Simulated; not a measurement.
Nb(OEt)4 (C8H20NbO4) was relaxed with r2SCAN-D4 (def2-SVP) in these states: charge +1 singlet, neutral doublet. The geometries follow in no particular order.

In the def2 sets Nb takes a core potential; there is no spin–orbit coupling.

A:

```xyz
33

Nb   -0.194    0.038    0.214
O     1.223   -1.062   -0.160
C     2.237   -1.992   -0.545
C     1.932   -2.587   -1.900
H     3.192   -1.443   -0.544
H     2.282   -2.764    0.241
H     2.727   -3.296   -2.176
H     0.978   -3.135   -1.887
H     1.888   -1.807   -2.675
O    -1.149    0.346   -1.319
C    -1.829    0.563   -2.558
C    -1.065   -0.056   -3.704
H    -2.836    0.126   -2.453
H    -1.937    1.653   -2.678
H    -1.607    0.125   -4.645
H    -0.062    0.388   -3.798
H    -0.966   -1.144   -3.573
O     0.427    1.632    0.871
C     1.052    2.811    1.383
C     2.552    2.644    1.441
H     0.756    3.642    0.722
H     0.620    2.995    2.380
H     3.008    3.563    1.840
H     2.834    1.811    2.102
H     2.971    2.465    0.439
O    -1.276   -0.765    1.456
C    -2.164   -1.259    2.462
C    -2.649   -0.137    3.349
H    -2.995   -1.759    1.939
H    -1.608   -2.022    3.032
H    -3.331   -0.543    4.112
H    -1.811    0.352    3.867
H    -3.201    0.618    2.768
```

B:

```xyz
33

Nb    0.0041   -0.2897   -0.4446
O     0.7216   -0.8124    1.2462
C     1.4400   -0.3473    2.3559
C     2.8955   -0.0734    2.0148
H     0.9609    0.5705    2.7543
H     1.3765   -1.1138    3.1518
H     3.4483    0.2684    2.9043
H     3.3800   -0.9851    1.6317
H     2.9734    0.7061    1.2391
O     0.4286    0.7912   -1.9625
C     0.8083    2.1069   -2.2610
C     2.0645    2.5303   -1.5173
H     0.9736    2.1785   -3.3528
H    -0.0267    2.7929   -2.0117
H     2.3584    3.5547   -1.7972
H     1.8974    2.5105   -0.4272
H     2.9014    1.8526   -1.7502
O    -1.2192    0.9778    0.2884
C    -2.4384    1.1651    0.9539
C    -2.3209    0.8471    2.4352
H    -2.7553    2.2161    0.8122
H    -3.2196    0.5311    0.4881
H    -3.2874    0.9937    2.9436
H    -2.0019   -0.1970    2.5841
H    -1.5756    1.5027    2.9131
O     0.1047   -1.9856   -1.2931
C    -0.5403   -3.1793   -1.6408
C    -1.9437   -2.9405   -2.1711
H     0.0736   -3.6868   -2.4086
H    -0.5715   -3.8508   -0.7599
H    -2.4203   -3.8916   -2.4571
H    -2.5734   -2.4578   -1.4057
H    -1.9165   -2.2849   -3.0557
```

Task: Judge from the bond lengths which geometry belongs to which state (an estimate).

Result: A is the charge +1 singlet (Nb1–O10 1.832 Å, Nb1–O2 1.832 Å, Nb1–O18 1.832 Å); B is the neutral doublet (Nb1–O10 1.911 Å, Nb1–O2 1.910 Å, Nb1–O18 1.908 Å).

Time and hardware: of two timed runs behind this (r2SCAN-D4/def2-SVP relaxation; inputs of 33 atoms), the shorter took 73 s of wall time and the longer 2.9 min, on one NVIDIA H100 GPU, with 2 threads of AMD EPYC 7R13. Launch command: `dft run in.yaml --threads 2 --pin off --events-out ev --progress --plain --max-ram 32768MiB --backend cuda --devices 0, --max-vram 18GiB`. The hosts and some GPUs were shared with other jobs. The program was a development build.
